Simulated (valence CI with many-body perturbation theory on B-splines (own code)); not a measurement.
**Fm XXIX: fill in the table**

Level of theory: valence CI with perturbative core correlation (CI+MBPT): four valence electrons over a frozen Dirac-Fock core [Xe] 4f14, a basis of 9 s, 9 p, 10 d, 8 f, 5 g, 3 h, 1 i functions for each j, with the one-electron correlation potential Σ1 (screened to all orders), the two-electron term Σ2, the three-electron term Σ3, Breit, model QED; selected single and double excitations, second order for the rest (own B-spline code, finite nucleus).

The last digits are not significant, and no measured levels were compared; by estimate large intervals hold to a few tenths of a per cent, small ones and those within an open d or f shell to about a per cent. Only levels of the ground parity were solved; by the run's estimate the other parity begins above the list, which can be wrong where configurations are misplaced.

```csv
Level,E (cm⁻¹)
(5d3/2^4) J=0,0
(5d3/2^3 5d5/2) J=1,132600
(5d3/2^3 5d5/2) J=4,159970
(5d3/2^3 5d5/2) J=2,163860
(5d3/2^3 5d5/2) J=3,170670
(5d3/2^2 5d5/2^2) J=0 [a],284490
(5d3/2^2 5d5/2^2) J=2 [a],285020
(5d3/2^2 5d5/2^2) J=4 [a],?
(5d3/2^2 5d5/2^2) J=3 [a],294140
(5d3/2^2 5d5/2^2) J=5,304480
(5d3/2^2 5d5/2^2) J=1,312170
(5d3/2^2 5d5/2^2) J=6,?
(5d3/2^2 5d5/2^2) J=3 [b],319450
(5d3/2^2 5d5/2^2) J=4 [b],322330
(5d3/2^2 5d5/2^2) J=2 [b],324230
(5d3/2^2 5d5/2^2) J=2 [c],?
(5d3/2^2 5d5/2^2) J=4 [c],?
(5d3/2^2 5d5/2^2) J=2 [d],?
(5d3/2^2 5d5/2^2) J=0 [b],?
(5d3/2 5d5/2^3) J=4 [a],444800
```

Levels are named by their leading jj configuration (3d3/2^4 stands for four electrons in 3d with j = 3/2), which in mixed levels can hold well under half, so a name can repeat and another be missing. Letters in brackets count levels of one name in rising energy.

(1) The levels stand in rising order. What does the calculation give for the missing energies?

Results:

(1) (5d3/2^2 5d5/2^2) J=4 [a] 292070; (5d3/2^2 5d5/2^2) J=6 312560; (5d3/2^2 5d5/2^2) J=2 [c] 350270; (5d3/2^2 5d5/2^2) J=4 [c] 359620; (5d3/2^2 5d5/2^2) J=2 [d] 384380; (5d3/2^2 5d5/2^2) J=0 [b] 416940.

Cost: the run behind this took 2.5 min (wall time) on one thread of Arm Neoverse V2. The host was shared with other jobs.
